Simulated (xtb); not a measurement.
xtb input (GFN2-xTB):

```bash
xtb mol.xyz --gfn 2 --sp --chrg 1 --uhf 0
```
mol.xyz:
```
3

C     -0.00000000    -0.00000000    -1.23960541
N      0.00000000     0.00000000     0.00000000
C      0.00000000     0.00000000     1.23960541
```

End of the output:

```
         :::::::::::::::::::::::::::::::::::::::::::::::::::::
         ::                     SUMMARY                     ::
         :::::::::::::::::::::::::::::::::::::::::::::::::::::
         :: total energy              -6.327194117462 Eh    ::
         :: gradient norm              0.063603189589 Eh/a0 ::
         :: HOMO-LUMO gap              1.369314359914 eV    ::
         ::.................................................::
         :: SCC energy                -6.432221460180 Eh    ::
         :: -> isotropic ES            0.216465475827 Eh    ::
         :: -> anisotropic ES         -0.014327506819 Eh    ::
         :: -> anisotropic XC          0.025864124408 Eh    ::
         :: -> dispersion             -0.000738317243 Eh    ::
         :: repulsion energy           0.105027342718 Eh    ::
         :: add. restraining           0.000000000000 Eh    ::
         :: total charge               0.999999999994 e     ::
         :::::::::::::::::::::::::::::::::::::::::::::::::::::

           -------------------------------------------------
          |                Property Printout                |
           -------------------------------------------------

    * Orbital Energies and Occupations

         #    Occupation            Energy/Eh            Energy/eV
      -------------------------------------------------------------
         1        2.0000           -1.1050991             -30.0713
         2        2.0000           -1.0673979             -29.0454
         3        2.0000           -0.9698374             -26.3906
         4        2.0000           -0.9698374             -26.3906
         5        2.0000           -0.8997718             -24.4840
         6        2.0000           -0.8615267             -23.4433 (HOMO)
         7                         -0.8112054             -22.0740 (LUMO)
         8                         -0.8112054             -22.0740
         9                         -0.6365277             -17.3208
        10                         -0.6365277             -17.3208
        11                         -0.2178794              -5.9288
        12                          0.4971978              13.5294
      -------------------------------------------------------------
                  HL-Gap            0.0503214 Eh            1.3693 eV
             Fermi-level           -0.8366827 Eh          -22.7673 eV

     #   Z          covCN         q      C6AA      α(0)
     1   6 C        0.916     0.259    28.671     8.964
     2   7 N        1.821     0.482    14.676     5.676
     3   6 C        0.916     0.259    28.671     8.964
Note: The following floating-point exceptions are signalling: IEEE_DENORMAL
normal termination of xtb

 Mol. C6AA /au·bohr⁶  :        210.845872
 Mol. C8AA /au·bohr⁸  :       5698.908648
 Mol. α(0) /au        :         23.603827

Wiberg/Mayer (AO) data.
largest (>0.10) Wiberg bond orders for each atom

 ---------------------------------------------------------------------------
     #   Z sym  total        # sym  WBO       # sym  WBO       # sym  WBO
 ---------------------------------------------------------------------------
     1   6 C    2.320 --     2 N    1.955     3 C    0.364
     2   7 N    3.911 --     1 C    1.955     3 C    1.955
     3   6 C    2.320 --     2 N    1.955     1 C    0.364
 ---------------------------------------------------------------------------

Topologies differ in total number of bonds
Writing topology from bond orders to xtbtopo.mol

molecular dipole:
                 x           y           z       tot (Debye)
 q only:        0.000       0.000       0.000
   full:        0.000      -0.000       0.000       0.000
molecular quadrupole (traceless):
                xx          xy          yy          xz          yz          zz
 q only:       -1.421       0.000      -1.421       0.000       0.000       2.841
  q+dip:       -0.668       0.000      -0.668      -0.000      -0.000       1.337
   full:        1.065      -0.000       1.065      -0.000      -0.000      -2.131

           -------------------------------------------------
          | TOTAL ENERGY               -6.327194117462 Eh   |
          | GRADIENT NORM               0.063603189589 Eh/α |
          | HOMO-LUMO GAP               1.369314359914 eV   |
           -------------------------------------------------

------------------------------------------------------------------------
------------------------------------------------------------------------
 total:
 SCF:
```

This state (charge 1, singlet) is run at the relaxed geometry of the species with charge 0 and multiplicity 2.
